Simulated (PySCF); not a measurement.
Method: ωB97X-D3(BJ)/def2-TZVP // PBE0-D3(BJ)/def2-TZVP (PySCF 2.14.0). All species are isolated molecules in the gas phase. One relaxed conformer stands for a flexible species; it need not be the lowest. Excitations are Tamm–Dancoff values on a coarser integration grid. The basis has no diffuse functions, so Rydberg states are missing or too high.

Reference species (SMILES): `CCC=[SiH2]` (C–C–C–Si torsion 119°) (neutral, multiplicity 1).

```yaml
T1 excitation (TDA): 2.65 eV
HOMO–LUMO gap: 9.31 eV
HOMO: -8.39 eV
```

Changed species: `C/C=C/[SiH3]`.

**Question.** Predict the effect on the T1 excitation (TDA), HOMO–LUMO gap and HOMO.

**Answer.** the T1 excitation (TDA) goes up by 1.76 eV, to 4.41 eV; the HOMO–LUMO gap rises by 2.60 eV, to 11.91 eV; the HOMO falls by 1.52 eV, to -9.91 eV.
